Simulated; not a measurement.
Reactions of C2H6FNSi, SMILES `CN(C)[Si]F`.

Calculated with an electronic-structure code (gas phase, PBE0-D4/def2-TZVP geometries, no zero-point term in ΔE). CBS: MP2 limit from def2 TZ/QZ plus the TZ coupled-cluster correction, frozen cores. This one scheme is used for every species. Elements past krypton have def2 core potentials. For Br, Ga, Sn outer-core shells are correlated without core-valence functions, which leaves a few kJ/mol of doubt a bond. Scalar relativity is left out up to krypton. Each species was taken in one conformer, which may not be the lowest.

(1) Order these by ΔE at CCSD(T)/CBS, lowest first. (Best estimate.)
A. `CN(C)[Si]F` + `O[SiH](Cl)CF` → `CN(C)[Si]O` + `FC[SiH](F)Cl`
B. `CN(C)[Si]F` + HBr → `CN(C)[Si]Br` + H–F
C. `CN(C)[Si]F` + `[CH3][Ga]([F])[SH]` → `C[Si]F` + `C[N](C)[Ga]([F])[SH]`
D. `CN(C)[Si]F` + `[SH][Sn][Cl]` → `F[Si]S` + `C[N](C)[Sn][Cl]`
E. `CN(C)[Si]F` + H₂ → `F[SiH]` + `CNC`
F. `CN(C)[Si]F` + `CC(C)O[SiH]` → `CC(C)O[Si]F` + `CN(C)[SiH]`
G. `CN(C)[Si]F` + HCl → `F[Si]Cl` + `CNC`

Largest T1 diagnostic: 0.017, for `C[N](C)[Sn][Cl]`.

Answers

(1) F (-0.26 eV), G (-0.09 eV), A (+0.15 eV), B (+0.33 eV), D (+0.74 eV), C (+1.01 eV), E (+1.39 eV).

Wall-clock times of runs on species here: PBE0-D4/def2-TZVP vibrational analysis (17 runs), 0.15 s to 3.2 min each. They ran on 2 to 4 threads of various AMD EPYC, Arm Neoverse and Intel Xeon processors (where recorded). Some shared hosts; development build.
